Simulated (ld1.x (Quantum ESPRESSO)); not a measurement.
Cf RRKJ: all-electron and pseudo phase curves

californium, norm-conserving RRKJ (Kleinman–Bylander form), made with ld1.x (Quantum ESPRESSO) 7.5 (LDA (PZ), scalar-relativistic). Core [Xe] 4f14 5d10, reference 5f10 6s2 6p6 6d0 7s2 7p0. Waves: 6p (bound): rc 2.50 bohr; 6d (bound, empty): rc 3.45 bohr; 5f (bound): rc 1.10 bohr; 6s (bound): rc 1.60 bohr. Local part: the s channel. Core correction: Bessel-smoothed model core, default radius (core density twice the valence density).

Occupied shells without a wave of their own: 7s. They enter only through the test configuration that unscreens the potential, and ld1.x also counts them in the model core charge.

The phase is arctan(r·u′/u) with u = r·R(r), unwrapped; energies in Ry, scanned from -6 to 5 Ry. A pole is an energy at which the radial function vanishes at the test radius. The pseudo phase is shifted by a multiple of π to meet the all-electron one at the reference energy, and phase errors are pseudo minus all-electron; the curves can meet again beyond the range given. Levels narrower than the energy grid can be missing from the lists of poles. n/a: not evaluated, since a narrow level or a reset projector energy made the automatic matching unsafe.

For each channel, where are the poles, and over which energies does the pseudopotential scatter like the atom?

| channel | radius (bohr) | reference energy (Ry) | poles, all-electron | poles, pseudo | unbroken range about the reference energy with phases within 0.05 rad | phase error 1 Ry above the reference energy (rad) |
| --- | --- | --- | --- | --- | --- | --- |
| s | 3.75 | -4.16 | 0.61 | 0.54, 4.60 | n/a | n/a |
| p | 3.75 | -1.79 | -1.76, 1.77 | -1.76, 1.64 | below 0.1 | -0.002 |
| d | 3.75 | -0.07 | 0.35, 3.62 | 0.36, 3.72 | below 1.5 | +0.006 |
| f | 3.75 | -0.31 | -0.29, 2.37 | -0.29, 2.38 | below 3.9 | +0.001 |

ld1.x takes every shell without a wave as core, so the model core holds the 7s electrons as well and exchange and correlation see them twice. This cancels in the reference configuration, but the file is broken for other ones, and its errors say nothing about a proper core correction.

Phases in the d channel:

```json
{"E (Ry)": "-6.00", "all-electron": "1.461", "pseudo": "1.461"}
{"E (Ry)": "-5.74", "all-electron": "1.459", "pseudo": "1.459"}
{"E (Ry)": "-5.48", "all-electron": "1.456", "pseudo": "1.456"}
{"E (Ry)": "-5.22", "all-electron": "1.453", "pseudo": "1.453"}
{"E (Ry)": "-4.96", "all-electron": "1.450", "pseudo": "1.450"}
{"E (Ry)": "-4.70", "all-electron": "1.447", "pseudo": "1.447"}
{"E (Ry)": "-4.44", "all-electron": "1.443", "pseudo": "1.443"}
{"E (Ry)": "-4.18", "all-electron": "1.439", "pseudo": "1.439"}
{"E (Ry)": "-3.92", "all-electron": "1.435", "pseudo": "1.435"}
{"E (Ry)": "-3.66", "all-electron": "1.430", "pseudo": "1.430"}
{"E (Ry)": "-3.40", "all-electron": "1.424", "pseudo": "1.425"}
{"E (Ry)": "-3.14", "all-electron": "1.418", "pseudo": "1.418"}
{"E (Ry)": "-2.88", "all-electron": "1.411", "pseudo": "1.411"}
{"E (Ry)": "-2.62", "all-electron": "1.403", "pseudo": "1.403"}
{"E (Ry)": "-2.36", "all-electron": "1.394", "pseudo": "1.394"}
{"E (Ry)": "-2.10", "all-electron": "1.382", "pseudo": "1.382"}
{"E (Ry)": "-1.84", "all-electron": "1.368", "pseudo": "1.368"}
{"E (Ry)": "-1.58", "all-electron": "1.351", "pseudo": "1.351"}
{"E (Ry)": "-1.32", "all-electron": "1.327", "pseudo": "1.327"}
{"E (Ry)": "-1.06", "all-electron": "1.293", "pseudo": "1.293"}
{"E (Ry)": "-0.80", "all-electron": "1.237", "pseudo": "1.238"}
{"E (Ry)": "-0.54", "all-electron": "1.127", "pseudo": "1.127"}
{"E (Ry)": "-0.28", "all-electron": "0.761", "pseudo": "0.762"}
{"E (Ry)": "-0.02", "all-electron": "-0.903", "pseudo": "-0.902"}
{"E (Ry)": "0.24", "all-electron": "-1.486", "pseudo": "-1.485"}
{"E (Ry)": "0.50", "all-electron": "-1.646", "pseudo": "-1.644"}
{"E (Ry)": "0.76", "all-electron": "-1.748", "pseudo": "-1.744"}
{"E (Ry)": "1.02", "all-electron": "-1.857", "pseudo": "-1.850"}
{"E (Ry)": "1.28", "all-electron": "-2.035", "pseudo": "-2.015"}
{"E (Ry)": "1.54", "all-electron": "-2.477", "pseudo": "-2.402"}
{"E (Ry)": "1.80", "all-electron": "-3.570", "pseudo": "-3.421"}
{"E (Ry)": "2.06", "all-electron": "-4.219", "pseudo": "-4.160"}
{"E (Ry)": "2.32", "all-electron": "-4.441", "pseudo": "-4.413"}
{"E (Ry)": "2.58", "all-electron": "-4.546", "pseudo": "-4.528"}
{"E (Ry)": "2.84", "all-electron": "-4.609", "pseudo": "-4.595"}
{"E (Ry)": "3.10", "all-electron": "-4.652", "pseudo": "-4.640"}
{"E (Ry)": "3.36", "all-electron": "-4.685", "pseudo": "-4.674"}
{"E (Ry)": "3.62", "all-electron": "-4.712", "pseudo": "-4.702"}
{"E (Ry)": "3.88", "all-electron": "-4.737", "pseudo": "-4.727"}
{"E (Ry)": "4.14", "all-electron": "-4.762", "pseudo": "-4.751"}
{"E (Ry)": "4.40", "all-electron": "-4.787", "pseudo": "-4.775"}
{"E (Ry)": "4.66", "all-electron": "-4.817", "pseudo": "-4.803"}
{"E (Ry)": "4.92", "all-electron": "-4.854", "pseudo": "-4.837"}
```

Time and hardware: the run behind this needed 3 s of wall time on one thread (processor not recorded).
